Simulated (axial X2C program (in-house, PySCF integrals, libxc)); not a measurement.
# Excited states of RgCl by EOM-EE-CCSD

Computed with an axial X2C code built on PySCF integrals: two-component X2C with atomic mean-field Coulomb and Gaunt terms, Gaussian nuclei, basis Rg dyall-acv3z, Cl dyall-av3z with contracted cores.

R = 2.211 Å (near the PBE0 minimum at charge 0 of the determinant lowest at the starting distance; the state shown can have its own minimum elsewhere).

Hartree–Fock spinors of RgCl (one of each Kramers pair; a window near the gap, which can cut inner shells):

```tsv
ω	occupied	ε (eV)	character
1/2	yes	-14.80	50% Cl p, 32% Rg d, 12% Rg s
3/2	yes	-13.63	63% Rg d, 34% Cl p
1/2	yes	-12.66	52% Cl p, 25% Rg d, 16% Rg s
5/2	yes	-11.57	99% Rg d
1/2	yes	-11.15	34% Rg d, 31% Rg s, 21% Cl p
3/2	yes	-10.94	58% Rg d, 34% Cl p, 3% Rg f
1/2	no	-0.67	37% Rg d, 32% Rg p, 13% Rg s
1/2	no	0.31	98% Rg p
3/2	no	0.32	99% Rg p
1/2	no	0.32	98% Rg p
1/2	no	1.08	55% Rg p, 30% Rg s, 6% Cl p
1/2	no	1.33	57% Rg s, 28% Rg p, 6% Rg d
```

Vertical excitation energies from the closed-shell determinant state of RgCl:

```tsv
Ω	excitation (eV)	cm⁻¹	hole of the leading pair	particle of the leading pair	weight of the pair (for Ω = 0 its time-reversed partner can hold as much again)	singles weight
2	0.979	7893	62% Rg dπ, 19% Cl pπ, 11% Rg dδ	34% Rg dσ, 21% Rg pσ, 14% Cl pσ	0.95	0.95
1	1.146	9243	61% Rg dπ, 19% Cl pπ, 12% Rg dδ	33% Rg dσ, 21% Rg pσ, 14% Cl pσ	0.85	0.96
3	1.715	13830	99% Rg dδ	33% Rg dσ, 23% Rg pσ, 13% Cl pσ	0.96	0.96
2	1.750	14113	99% Rg dδ	33% Rg dσ, 23% Rg pσ, 13% Cl pσ	0.95	0.96
0⁻	1.782	14373	43% Rg dπ, 20% Cl pπ, 14% Rg sσ	33% Rg dσ, 21% Rg pσ, 14% Cl pσ	0.48	0.96
```

This point took 85 s on 1 thread of Intel(R) Xeon(R) Processor @ 2.30GHz (shared host).

Reference electrons by ω block (each with its −ω partner): 1/2: 35, 3/2: 19, 5/2: 8, 7/2: 2. 18 electrons of RgCl correlated (inner shells frozen), 88 natural virtual spinors (a truncated set); levels can be off by some tenths of an eV. Roots sought by Ω: (0: 5, 1: 4, 2: 3, 3: 1); rows need 60 % singles weight and stop where some Ω has no more roots. Missing are any skipped roots, higher Ω and states of a further excitation; these come out far too high here and may in truth be low or lowest. T1 of the reference 0.024 (Lee–Taylor). Number of frozen shells: Rg 6 s, 5 p, 3 d, 2 f; Cl 2 s, 1 p.
